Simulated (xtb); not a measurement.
C$_{2}$H$_{8}$N (SMILES C[NH2+]C), charge +1, singlet, geometry from GFN2-xTB; xtb 6.7.1 with GFN2-xTB.

A correct input:

The xtb input:
```
$ xtb mol.xyz --gfn 2 --chrg 1 --uhf 0 --json

# file mol.xyz
11

C     -0.02333821    -0.27178422     1.23058526
N      0.03459018     0.54534707     0.00080941
C     -0.01095720    -0.26891545    -1.23138777
H      0.81917921    -0.96023702     1.25829085
H      0.01259112     0.36354745     2.11314052
H     -0.94632669    -0.84824181     1.24954279
H      0.89993071     1.10048027     0.00580798
H      0.83180433    -0.95731169    -1.25222260
H      0.03383921     0.36847078    -2.11205406
H     -0.93370156    -0.84531649    -1.26097066
H     -0.75367517     1.20537707    -0.00238562
```

It converges to -10.84144 Eh.

Edit:
```diff
-$ xtb mol.xyz --gfn 2 --chrg 1 --uhf 0 --json
+$ xtb mol.xyz --gfn 2 --chrg 1 --uhf 0 --gnf2 --json
```

Problem. Predict the outcome of the edited job.

Solution. An option is misspelt. The program ignores the option; the run is otherwise unchanged.

Edit:
```diff
 # file mol.xyz
-11
+10
```

Problem. What happens when this is run?

Solution. The first line of the XYZ file counts one atom too few. The run ends without an error, but with the wrong result: -10.25231 Eh against -10.84144 Eh for the correct input (369.7 kcal/mol). Signs: gap 10.77 eV in place of 11.18 eV; gradient norm 0.098 Eh/bohr in place of 0.000 Eh/bohr.

Edit:
```diff
-$ xtb mol.xyz --gfn 2 --chrg 1 --uhf 0 --json
+$ xtb mol.xyz --gfn 2 --chrg 2 --uhf 0 --json
```

Problem. What happens when this is run?

Solution. The charge was typed as 2. The run ends without an error, but with the wrong result: -10.05614 Eh against -10.84144 Eh for the correct input (492.8 kcal/mol). Signs: gap 11.06 eV in place of 11.18 eV; gradient norm 0.070 Eh/bohr in place of 0.000 Eh/bohr.

Edit:
```diff
-H     -0.75367517     1.20537707    -0.00238562
+H    -0.08364962    0.64435157    0.00033016
```

Problem. Predict the outcome of the edited job.

Solution. Atom 11 was placed far too close to atom 2. The run ends without an error, but with the wrong result: 3.84729 Eh against -10.84144 Eh for the correct input (14.69 Eh). Signs: gap 9.84 eV in place of 11.18 eV; gradient norm 103.778 Eh/bohr in place of 0.000 Eh/bohr.
